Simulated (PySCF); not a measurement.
Does the answer move with the share of exact exchange?

Compound: C₄H₃F₃Si.
InChI=1S/C4H3F3Si/c1-4(5)2-3-8(6)7/h8H,1H2

PySCF, def2-SVPD basis, density fitting, gas phase, PBE0-D3(BJ)/def2-SVP geometry; singlet excitations by full TDDFT with frozen cores, triplets by Tamm–Dancoff TDDFT and ionisation energies by ΔSCF, from the lowest of the holes tried. One functional is left out:

| functional | exact exchange (%) | HOMO energy (eV) | LUMO energy (eV) | lowest singlet excitation (eV) | lowest triplet excitation (eV) | mean polarisability (au) | vertical ionisation energy (eV) |
| --- | --- | --- | --- | --- | --- | --- | --- |
| LDA | 0 | -7.00 | -3.16 | 4.64 | 3.36 | 80.8 | 10.01 |
| PBE | 0 | -6.78 | -2.90 | 4.67 | 3.20 | 80.3 | 9.72 |
| PBE0 | 25 | -7.90 | -2.06 | 5.05 | 3.20 | 76.3 | 9.88 |
| BHandHLYP | 50 | -8.85 | -1.05 | 5.16 | 3.21 | 73.7 | 9.84 |

**Question.** Predict the row of B3LYP (20 % exact exchange) by straight lines through the other rows, and check it.

**Answer.** 
| property | line | computed | computed − line | PBE0 (25 %), for comparison |
| --- | --- | --- | --- | --- |
| HOMO energy (eV) | -7.68 | -7.67 | +0.01 | -7.90 |
| LUMO energy (eV) | -2.24 | -2.24 | 0.00 | -2.06 |
| lowest singlet excitation (eV) | 4.89 | 4.97 | +0.08 | 5.05 |
| lowest triplet excitation (eV) | 3.24 | 3.26 | +0.02 | 3.20 |
| mean polarisability (au) | 77.6 | 77.2 | -0.4 | 76.3 |
| vertical ionisation energy (eV) | 9.86 | 9.88 | +0.02 | 9.88 |

Wall times with 11 atoms in the input: TDDFT BHandHLYP/def2-SVPD, 85 s; TDDFT PBE0/def2-SVPD, 1.9 min; TDDFT B3LYP/def2-SVPD, 1.9 min; TDDFT LDA/def2-SVPD, 2.7 min; TDDFT PBE/def2-SVPD, 3.4 min. They ran on one thread of Arm Neoverse N1. Each time covers all that its run computed. The hosts were shared with other jobs.
